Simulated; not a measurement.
Pd3+, configuration [Kr] 4d7 (the NIST ground configuration).

Method: scalar-relativistic Kohn-Sham, PBEsol, spin-unpolarised, spherical densities, finite nucleus; Fermi nuclear charge, rms radius 4.5318 fm; computed with a radial shooting solver on a logarithmic mesh with Libxc functionals.

Energy parts (eV):
| part | energy |
|---|---|
| total | -137171.858 |
| kinetic | 142270.039 |
| electron-nucleus | -329788.309 |
| Hartree | 54157.831 |
| exchange-correlation | -3811.419 |

Orbitals (lengths in bohr, moments of r in powers of bohr; <r^-3> diverges for s and p1/2; r(max) is where P^2 peaks; r(90%) holds 90 % of the orbital's charge):
orbital  occ.  eigenvalue (eV)     <r^2>   r(max)  r(90%)  <r^-3>
1s          2        -24193.07  0.001372  0.02067  0.0572       -
2s          2        -3568.295   0.02258   0.1169   0.214       -
2p          6        -3204.175   0.01778  0.09341   0.196    3501
3s          2        -677.1772    0.1648   0.3420   0.559       -
3p          6        -557.5017    0.1667   0.3351   0.571   617.9
3d         10        -367.2739    0.1526   0.2822   0.567   84.14
4s          2        -125.9637    0.9955   0.8487    1.36       -
4p          6         -91.3684     1.198   0.9050    1.51   102.7
4d          7         -41.6224     2.008    1.058    2.02   8.934

The highest occupied level is 4d at -41.622 eV. Summed over all electrons, <r^2> = 26.25 bohr^2, which gives a Langevin (diamagnetic) susceptibility term of -20.8 x 10^-6 cm^3/mol. The electron density at the nucleus is 1.358e+05 e/bohr^3 (large components only). For comparison, the ionisation energy in NIST's Atomic Spectra Database is 46 eV (theoretical). In exact Kohn-Sham theory the highest level is minus the ionisation energy, but local and semilocal functionals leave it too shallow, through self-interaction and a potential that decays too fast; potentials with the right tail come closer. The density falls to 0.001 e/bohr^3 at r = 3.12 bohr.

Beside tabulated values, note that spin-unpolarised runs miss the spin-polarisation part of the exchange energy of open shells.

Cost: the run behind this took 0.13 s of wall time on one thread (processor not recorded).
